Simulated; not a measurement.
Neutral curium, 96 electrons, occupied as [Rn] 5f6 6d1 7s2 7p1 (not the ground configuration).

Calculated with a radial shooting solver on a logarithmic mesh with Libxc functionals: scalar-relativistic Kohn-Sham, r2SCAN, spin-polarised, spherical densities, finite nucleus; open shells are filled with parallel spins first (spin-orbit coupling, left out, can overturn this in heavy ions); meta-GGA in the generalised Kohn-Sham scheme; Fermi nuclear charge, rms radius 5.8153 fm.

Energy parts (eV):
part                       energy
total                  -849073.87
kinetic                1016107.24
electron-nucleus      -2164377.05
Hartree                 313069.09
exchange-correlation    -13873.15

Orbitals (lengths in bohr, moments of r in powers of bohr; r(max) is where P^2 peaks):
1s up: occ. 1; eigenvalue (eV) -128850.8; <1/r> 132.6; r(max) 0.007508; <r^4> 1.558e-07; <r^2> 0.0002317
1s down: occ. 1; eigenvalue (eV) -128850.8; <1/r> 132.6; r(max) 0.007508; <r^4> 1.558e-07; <r^2> 0.0002317
2s up: occ. 1; eigenvalue (eV) -24540.92; <1/r> 31.31; r(max) 0.04517; <r^4> 0.00002087; <r^2> 0.003440
2s down: occ. 1; eigenvalue (eV) -24540.89; <1/r> 31.31; r(max) 0.04517; <r^4> 0.00002087; <r^2> 0.003440
2p up: occ. 3; eigenvalue (eV) -20080.51; <1/r> 25.51; r(max) 0.03908; <r^4> 0.00001987; <r^2> 0.003149
2p down: occ. 3; eigenvalue (eV) -20080.48; <1/r> 25.51; r(max) 0.03908; <r^4> 0.00001987; <r^2> 0.003149
3s up: occ. 1; eigenvalue (eV) -6306.483; <1/r> 11.51; r(max) 0.1282; <r^4> 0.0007330; <r^2> 0.02202
3s down: occ. 1; eigenvalue (eV) -6305.387; <1/r> 11.51; r(max) 0.1282; <r^4> 0.0007328; <r^2> 0.02202
3p up: occ. 3; eigenvalue (eV) -5076.791; <1/r> 9.888; r(max) 0.1320; <r^4> 0.0009046; <r^2> 0.02403
3p down: occ. 3; eigenvalue (eV) -5075.637; <1/r> 9.889; r(max) 0.1320; <r^4> 0.0009044; <r^2> 0.02403
3d up: occ. 5; eigenvalue (eV) -4074.155; <1/r> 9.115; r(max) 0.1083; <r^4> 0.0007043; <r^2> 0.02011
3d down: occ. 5; eigenvalue (eV) -4073.266; <1/r> 9.116; r(max) 0.1082; <r^4> 0.0007040; <r^2> 0.02011
4s up: occ. 1; eigenvalue (eV) -1664.482; <1/r> 5.030; r(max) 0.2848; <r^4> 0.01445; <r^2> 0.1006
4s down: occ. 1; eigenvalue (eV) -1663.959; <1/r> 5.028; r(max) 0.2849; <r^4> 0.01447; <r^2> 0.1007
4p up: occ. 3; eigenvalue (eV) -1262.068; <1/r> 4.383; r(max) 0.3062; <r^4> 0.02047; <r^2> 0.1186
4p down: occ. 3; eigenvalue (eV) -1261.736; <1/r> 4.381; r(max) 0.3063; <r^4> 0.02047; <r^2> 0.1187
4d up: occ. 5; eigenvalue (eV) -878.6992; <1/r> 3.955; r(max) 0.3089; <r^4> 0.02547; <r^2> 0.1289
4d down: occ. 5; eigenvalue (eV) -878.2760; <1/r> 3.954; r(max) 0.3090; <r^4> 0.02544; <r^2> 0.1289
4f up: occ. 7; eigenvalue (eV) -482.1926; <1/r> 3.612; r(max) 0.2667; <r^4> 0.02750; <r^2> 0.1251
4f down: occ. 7; eigenvalue (eV) -481.2755; <1/r> 3.612; r(max) 0.2669; <r^4> 0.02738; <r^2> 0.1250
5s up: occ. 1; eigenvalue (eV) -387.7922; <1/r> 2.285; r(max) 0.5872; <r^4> 0.2509; <r^2> 0.4239
5s down: occ. 1; eigenvalue (eV) -384.6312; <1/r> 2.297; r(max) 0.5856; <r^4> 0.2471; <r^2> 0.4207
5p up: occ. 3; eigenvalue (eV) -261.6892; <1/r> 1.964; r(max) 0.6535; <r^4> 0.4143; <r^2> 0.5399
5p down: occ. 3; eigenvalue (eV) -257.3289; <1/r> 1.976; r(max) 0.6512; <r^4> 0.4081; <r^2> 0.5355
5d up: occ. 5; eigenvalue (eV) -133.2178; <1/r> 1.650; r(max) 0.7315; <r^4> 0.8048; <r^2> 0.7328
5d down: occ. 5; eigenvalue (eV) -127.9334; <1/r> 1.659; r(max) 0.7285; <r^4> 0.8013; <r^2> 0.7289
5f up: occ. 6; eigenvalue (eV) -15.3484; <1/r> 1.137; r(max) 0.9069; <r^4> 5.216; <r^2> 1.615
5f down: occ. 0; eigenvalue (eV) -10.1104; <1/r> 1.116; r(max) 0.9063; <r^4> 6.647; <r^2> 1.749
6s up: occ. 1; eigenvalue (eV) -64.9754; <1/r> 0.9997; r(max) 1.227; <r^4> 5.539; <r^2> 1.971
6s down: occ. 1; eigenvalue (eV) -60.6415; <1/r> 0.9817; r(max) 1.235; <r^4> 5.909; <r^2> 2.029
6p up: occ. 3; eigenvalue (eV) -33.1568; <1/r> 0.7969; r(max) 1.459; <r^4> 13.23; <r^2> 2.981
6p down: occ. 3; eigenvalue (eV) -29.9732; <1/r> 0.7783; r(max) 1.474; <r^4> 14.48; <r^2> 3.101
6d up: occ. 1; eigenvalue (eV) -5.4365; <1/r> 0.4928; r(max) 2.038; <r^4> 124.7; <r^2> 8.186
6d down: occ. 0; eigenvalue (eV) -3.4696; <1/r> 0.4656; r(max) 2.096; <r^4> 160.9; <r^2> 9.244
7s up: occ. 1; eigenvalue (eV) -6.9417; <1/r> 0.3550; r(max) 3.054; <r^4> 306.5; <r^2> 14.16
7s down: occ. 1; eigenvalue (eV) -5.5519; <1/r> 0.3420; r(max) 3.180; <r^4> 348.0; <r^2> 15.11
7p up: occ. 1; eigenvalue (eV) -2.3996; <1/r> 0.2507; r(max) 4.195; <r^4> 1201; <r^2> 27.59
7p down: occ. 0; eigenvalue (eV) -1.1442; <1/r> 0.2527; r(max) 4.250; <r^4> 1082; <r^2> 26.61

The highest occupied level is 7p up at -2.400 eV. The configuration is held as typed, so some empty levels lie below it. Summed over all electrons, <r^2> = 112.7 bohr^2, which gives a Langevin (diamagnetic) susceptibility term of -89.3 x 10^-6 cm^3/mol. The electron density at the nucleus is 9.647e+06 e/bohr^3 (large components only).

Run time: the run behind this needed 0.33 s of wall time on one thread (processor not recorded).
